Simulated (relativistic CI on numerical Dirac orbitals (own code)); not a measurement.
## Forbidden transitions in Db⁷⁵⁺

Method of calculation: Dirac-Coulomb-Breit CI, KLI orbitals optimised for each configuration, model QED (radiative potential, 1s self-energy scaled to tabulated hydrogen-like ionisation energies), unscaled Slater integrals (own radial code, finite nucleus).

Configurations in the expansion (outside the closed core [Ar]): 3d10 4s2, 3d10 4s 4p, 3d10 4p2, 3d10 4s 4d, 3d10 4s 4f, 3d10 4d2, 3d10 4p 4d, 3d10 4f2, 3d10 4p 4f, 3d10 4d 4f, 3d10 4s 5s, 3d10 4s 5p, 3d10 4s 5d, 3d10 4s 5f, 3d10 4s 5g, 3d10 4s 6s, 3d10 4s 6p, 3d9 4s2 4p, 3d10 4s 6d, 3d10 4s 6f, 3d10 4s 7s, 3d9 4s2 4d, 3d9 4s2 4f, 3d9 4s2 5s, 3d9 4s2 5p, 3d9 4s2 5d. Double excitations out of closed p, d and f shells are left out; levels of such configurations are missing from the list, as are those of other unlisted configurations, and high levels can miss mixing partners. These lack a partner that the ground configuration has and come out too high: 3d9 4s2 4p, 3d9 4s2 4d, 3d9 4s2 4f, 3d9 4s2 5s, 3d9 4s2 5p.

```
λ vac (Å)                  Lower                   Upper  Type   A (s⁻¹)  E lower (Ry)  E upper (Ry)
   2.4405      3d10 4s2 1S_0 [1]   3d9 4s2 4d 3D_2 [158]    E2  9.88e+10         0.000       373.392
   2.4609      3d10 4s2 1S_0 [1]  3d9 4s2 4f 1D°_2 [152]    M2  3.74e+10         0.000       370.304
   2.6190      3d10 4s2 1S_0 [1]   3d9 4s2 4d 1D_2 [136]    E2  3.57e+11         0.000       347.949
   3.2209   3d10 4s 4p 3P°_2 [5]  3d9 4s2 4p 3D°_2 [132]    E2  5.25e+10        61.419       344.343
   3.2224   3d10 4s 4d 3D_3 [11]   3d9 4s2 4d 3F_3 [160]    E2  4.50e+10        90.810       373.602
   3.2232  3d10 4s 4f 3F°_2 [17]  3d9 4s2 4f 3G°_3 [163]    E2  3.03e+10       111.174       393.898
   3.2241  3d10 4s 4f 3F°_4 [19]  3d9 4s2 4f 3G°_4 [168]    E2  4.09e+10       114.047       396.686
   3.2247   3d10 4s 4p 3P°_2 [5]  3d9 4s2 4p 3F°_3 [130]    E2  3.02e+10        61.419       344.007
   3.2248   3d10 4s 4d 3D_3 [11]   3d9 4s2 4d 3D_2 [158]    E2  5.98e+10        90.810       373.392
   3.2254  3d10 4s 4f 3F°_3 [18]  3d9 4s2 4f 3G°_3 [163]    E2  4.43e+10       111.365       393.898
   3.2259  3d10 4s 4f 3F°_4 [19]  3d9 4s2 4f 3F°_3 [167]    E2  5.57e+10       114.047       396.536
   3.2295   3d10 4s 4p 3P°_0 [2]  3d9 4s2 4p 3F°_2 [107]    E2  3.00e+10        12.335       294.503
   3.2307  3d10 4s 4f 3F°_4 [19]  3d9 4s2 4f 3H°_5 [166]    E2  2.29e+10       114.047       396.114
   3.2310   3d10 4s 4d 3D_3 [11]   3d9 4s2 4d 3P_1 [156]    E2  6.92e+10        90.810       372.845
   3.2313  3d10 4s 4f 1F°_3 [20]  3d9 4s2 4f 3G°_4 [168]    E2  3.33e+10       114.670       396.686
   3.2322  3d10 4s 4f 3F°_3 [18]  3d9 4s2 4f 3F°_2 [162]    E2  5.72e+10       111.365       393.297
   3.2340  3d10 4s 4f 3F°_2 [17]  3d9 4s2 4f 3H°_4 [161]    E2  4.77e+10       111.174       392.952
   3.2344  3d10 4s 4f 3F°_4 [19]  3d9 4s2 4f 3P°_2 [164]    E2  6.59e+10       114.047       395.791
   3.2362  3d10 4s 4f 3F°_3 [18]  3d9 4s2 4f 3H°_4 [161]    E2  2.52e+10       111.365       392.952
   3.2378  3d10 4s 4f 1F°_3 [20]  3d9 4s2 4f 3H°_5 [166]    E2  4.94e+10       114.670       396.114
   3.2396   3d10 4s 4d 1D_2 [12]   3d9 4s2 4d 3G_4 [157]    E2  4.84e+10        91.834       373.124
   3.2412   3d10 4s 4p 3P°_1 [3]  3d9 4s2 4p 3F°_2 [107]    E2  4.46e+10        13.352       294.503
   3.2437   3d10 4s 4p 1P°_1 [6]  3d9 4s2 4p 3D°_2 [132]    E2  2.26e+10        63.412       344.343
   3.2476   3d10 4s 4p 1P°_1 [6]  3d9 4s2 4p 3F°_3 [130]    E2  4.40e+10        63.412       344.007
   3.5409   3d10 4s 4p 3P°_2 [5]  3d9 4s2 4p 3D°_3 [120]    E2  3.74e+10        61.419       318.770
   3.5434   3d10 4s 4d 3D_3 [11]   3d9 4s2 4d 3F_4 [137]    E2  4.14e+10        90.810       347.982
   3.5462  3d10 4s 4f 3F°_4 [19]  3d9 4s2 4f 3G°_5 [154]    E2  4.32e+10       114.047       371.018
   3.5486  3d10 4s 4f 3F°_4 [19]  3d9 4s2 4f 3F°_4 [153]    E2  2.82e+10       114.047       370.844
   3.5494  3d10 4s 4f 3F°_2 [17]  3d9 4s2 4f 3F°_3 [148]    E2  3.68e+10       111.174       367.914
   3.5494   3d10 4s 4p 3P°_2 [5]  3d9 4s2 4p 3F°_4 [115]    E2  6.17e+10        61.419       318.157
   3.5511  3d10 4s 4f 3F°_3 [18]  3d9 4s2 4f 3G°_4 [149]    E2  4.03e+10       111.365       367.984
   3.5517   3d10 4s 4p 3P°_0 [2]  3d9 4s2 4p 3P°_2 [103]    E2  3.68e+10        12.335       268.903
   3.5535   3d10 4s 4d 3D_3 [11]   3d9 4s2 4d 3G_5 [134]    E2  6.27e+10        90.810       347.251
   3.5535  3d10 4s 4f 1F°_3 [20]  3d9 4s2 4f 1F°_3 [155]    E2  4.43e+10       114.670       371.111
   3.5541  3d10 4s 4f 3F°_2 [17]  3d9 4s2 4f 3D°_2 [147]    E2  4.87e+10       111.174       367.576
   3.5572  3d10 4s 4f 1F°_3 [20]  3d9 4s2 4f 3F°_4 [153]    E2  3.26e+10       114.670       370.844
   3.5580   3d10 4s 4d 1D_2 [12]   3d9 4s2 4d 1D_2 [136]    E2  4.77e+10        91.834       347.949
   3.5593  3d10 4s 4f 3F°_4 [19]  3d9 4s2 4f 3H°_6 [151]    E2  6.02e+10       114.047       370.073
   3.5604   3d10 4s 4d 1D_2 [12]   3d9 4s2 4d 3D_3 [135]    E2  3.57e+10        91.834       347.781
   3.5609  3d10 4s 4f 3F°_3 [18]  3d9 4s2 4f 3H°_5 [146]    E2  5.92e+10       111.365       367.277
   3.5647  3d10 4s 4f 1F°_3 [20]  3d9 4s2 4f 1D°_2 [152]    E2  5.21e+10       114.670       370.304
   3.5649   3d10 4s 4p 3P°_1 [3]  3d9 4s2 4p 3F°_3 [104]    E2  6.03e+10        13.352       268.975
   3.5659   3d10 4s 4p 3P°_1 [3]  3d9 4s2 4p 3P°_2 [103]    E2  2.44e+10        13.352       268.903
   3.5686   3d10 4s 4p 1P°_1 [6]  3d9 4s2 4p 3D°_3 [120]    E2  2.39e+10        63.412       318.770
   3.5734   3d10 4s 4p 1P°_1 [6]  3d9 4s2 4p 1D°_2 [118]    E2  4.26e+10        63.412       318.423
```

Terms are leading LS components. Brackets give the number of a level in order of energy, since labels repeat. The list gives strong lines, with weight on those to low levels, among the lowest 180 of 202 levels, so that lines to higher ones, which can be the strongest, are missing. Levels whose partners in the same complex of configurations lie outside the list can be far off, and so can their lines. Rates are taken at the computed energies, electric ones in the length gauge.

At this charge energies of transitions that change n are usually good to better than 1 %, and those within a shell (Δn = 0) to a few per cent.

LS names give the leading component of a level, which can be under half, so a name can repeat, a term be missing and a line seem to break the LS rules.

Cost: the calculation behind this took 1.7 s of wall time on one thread of Arm Neoverse V2. The host was shared, so the time is rough.
